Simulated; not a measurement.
Reactions of FGeH6NSi, SMILES `[NH2][GeH2][SiH2]F`.

Program: an electronic-structure code. Geometries: PBE0-D4/def2-TZVP. ΔE: electronic, gas phase. CCSD(T)/CBS adds triple-zeta CCSD(T) − MP2 to the extrapolated MP2 energy (def2 sets, frozen cores). This one scheme is used for every species. DFT in def2-TZVPP. For Ge outer-core shells are correlated without core-valence functions, which leaves a few kJ/mol of doubt a bond. Scalar relativity is left out up to krypton. One conformer a species, not always the lowest.

```csv
reaction,CCSD(T)/CBS(def2) (kcal/mol)
`[NH2][GeH2][SiH2]F` + `NCCO` → `NCC[SiH2]F` + `[NH2][GeH2][OH]`,-27.4
`[NH2][GeH2][SiH2]F` + `CNN` → `CN[SiH2]F` + `[NH2][GeH2][NH2]`,?
`[NH2][GeH2][SiH2]F` + `N[SiH](F)C[SiH3]` → `F[SiH2][GeH2][SiH3]` + `NC[SiH](N)F`,15.6
`[NH2][GeH2][SiH2]F` + `CO[SiH](O)F` → `CO[SiH](F)O[SiH2]F` + `[NH2][GeH3]`,-30.3
`[NH2][GeH2][SiH2]F` + `N[SiH2]CCl` → `N[SiH2][CH2][GeH2][NH2]` + `F[SiH2]Cl`,?
`[NH2][GeH2][SiH2]F` + H₂O → `[NH2][GeH2][OH]` + `F[SiH3]`,-6.9
`[NH2][GeH2][SiH2]F` + `BO[SiH2]N` → `N[SiH2][O][GeH2][NH2]` + `B[SiH2]F`,25.6
```

(1) Fill in the missing values. (Best estimate.)

Largest T1 diagnostic: 0.012, for `BO[SiH2]N`.

## Answers

(1) The calculation gave: `[NH2][GeH2][SiH2]F` + `CNN` → `CN[SiH2]F` + `[NH2][GeH2][NH2]`: -59.6 kcal/mol; `[NH2][GeH2][SiH2]F` + `N[SiH2]CCl` → `N[SiH2][CH2][GeH2][NH2]` + `F[SiH2]Cl`: -43.3 kcal/mol.

Wall times of runs on species here (3 to 15 atoms): PBE0-D4/def2-TZVPP single point (21 runs), 0.2 to 7.5 s each on 2 to 4 threads, plus one NVIDIA H100 GPU for 3 of the runs; PBE0-D4/def2-TZVP vibrational analysis (15 runs), 0.8 s to 4.9 min each on 2 to 4 threads. They ran on various AMD EPYC, Arm Neoverse and Intel Xeon processors (where recorded). Some hosts and some GPUs were shared with other jobs. The program was a development build.
